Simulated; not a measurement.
C2H8AlP, SMILES [PH2][Al]([CH3])[CH3].

The structure is a stationary point at PBE0-D3(BJ)/def2-SVP. The structure was generated by enumeration; whether it is a known compound was not checked. Other conformers were not sampled.

Two levels are set side by side: PBE/def2-SVPD and CAM-B3LYP/def2-SVPD. Energy differences of separate SCF runs at the same geometry; the states with an electron removed or added have multiplicity 2 and 2. Differences are taken from unrounded values.

| quantity | CAM-B3LYP |
|---|---|
| vertical ionisation energy (eV) | 8.93 |
| vertical singlet–triplet gap (eV) | 4.51 |

What does PBE give, and how far is it from CAM-B3LYP? (The exact figures need the calculation; the answer reports its results.)


```csv
quantity,PBE,PBE minus CAM-B3LYP
vertical ionisation energy (eV),8.66,-0.27
vertical singlet–triplet gap (eV),4.10,-0.41
```
